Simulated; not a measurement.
Cost and result up the ladder for KC₄ (5 atoms). Charge 0, multiplicity 2. Geometry: r2SCAN-D4/def2-SVP.

```xyz
5

K     1.604    0.460    2.067
C    -0.501    0.206   -1.127
C     0.456    0.778   -0.270
C    -0.295   -0.463    0.143
C    -1.265   -0.981   -0.813
```

The program on 2 threads of Arm Neoverse V2 on a shared host. Times are rough, and most runs start from the orbitals of an earlier one. ωB97M-V/def2-TZVP serves as the yardstick here, not as an exact answer. Binding counts from free atoms at the same level (K doublet, C triplet; other spins of the atoms weren't run), without zero-point energy or a counterpoise term.

HSE06 is defined as in plane-wave codes, on full-range PBE exchange. Correlated methods freeze 9 core orbitals; core or outer-core shells of K are correlated, in sets that lack core-valence functions. Another isomer (doublet) lies 1.10 eV lower at PBE0-D4/def2-TZVP; other spin states weren't run for this one.

Correlated methods converge slowly with the basis.

```json
{"level": "PBE-D4/def2-TZVP (with forces)", "functions": "157", "wall time": "3.6 s"}
{"level": "PBE0-D4/def2-TZVP", "functions": "157", "wall time": "4.1 s"}
{"level": "HSE06-D4/def2-TZVP", "functions": "157", "wall time": "4.5 s"}
{"level": "r2SCAN-D4/def2-TZVP", "functions": "157", "wall time": "7.5 s"}
{"level": "ωB97M-V/def2-TZVP", "functions": "157", "wall time": "14 s"}
{"level": "CCSD(T)/def2-TZVPP", "functions": "157", "wall time": "1.9 min"}
```

(1) Estimate what each level gives for the binding energy per atom (eV).

Results:

(1) 
```
                         level  binding energy per atom (eV)  difference from ωB97M-V/def2-TZVP (eV)
PBE-D4/def2-TZVP (with forces)                          4.67                                    0.29
             PBE0-D4/def2-TZVP                          4.48                                    0.10
            HSE06-D4/def2-TZVP                          4.48                                    0.10
           r2SCAN-D4/def2-TZVP                          4.45                                    0.07
             ωB97M-V/def2-TZVP                          4.38                                    0.00
            CCSD(T)/def2-TZVPP                          4.17                                   -0.21
```
